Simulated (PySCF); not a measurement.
# How the electrostatic solvation energy scales with the dielectric constant

System: H6AlNO2SSi, singlet, at the geometry of the source list. Level: PySCF with M062X/6-31G. Sums are taken with unrounded values, so a last digit can differ.

IEF-PCM at a fixed geometry gives E(solvent) - E(gas) = -13.50 kcal/mol in dimethylsulfoxide (ε = 46.826). Other solvents: methanol (ε = 32.613), chloroform (ε = 4.7113), toluene (ε = 2.3741).

Q: Estimate the other solvents by scaling with f(ε) = (ε - 1)/(2ε + 1) (Onsager, for a dipole).

A: f = 0.4842 for dimethylsulfoxide; each estimate is -13.50 × f(ε)/0.4842.
| solvent | f(ε) | estimate (kcal/mol) | IEF-PCM run (kcal/mol) |
|---|---|---|---|
| methanol | 0.4774 | -13.31 | -13.29 |
| chloroform | 0.3561 | -9.93 | -9.66 |
| toluene | 0.2390 | -6.66 | -6.34 |
The scaling leaves out higher multipoles, the cavity's shape and the solute's polarisation. Cavity and dispersion terms are in neither column.
